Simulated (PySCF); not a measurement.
All values below come from PBE-D3(BJ)/def2-TZVP // PBE0-D3(BJ)/def2-SVP run with PySCF. All species are isolated molecules in the gas phase. One relaxed conformer stands for a flexible species; it need not be the lowest. Excitations are Tamm–Dancoff values on a coarser integration grid. The basis has no diffuse functions, so Rydberg states are missing or too high.

Reference species (SMILES): `Bc1ccc2cccc-2cc1` (neutral, multiplicity 1).

```yaml
S1–T1 gap (TDA): 0.51 eV
LUMO: -3.68 eV
HOMO–LUMO gap: 1.51 eV
```

Changed species: `Bc1ccccc2cccc1-2`.

Problem. What does the change do to the S1–T1 gap (TDA), LUMO and HOMO–LUMO gap?

Solution. the S1–T1 gap (TDA) decreases by 0.05 eV, to 0.46 eV; the LUMO goes up by 0.04 eV, to -3.64 eV; the HOMO–LUMO gap decreases by 0.03 eV, to 1.48 eV.
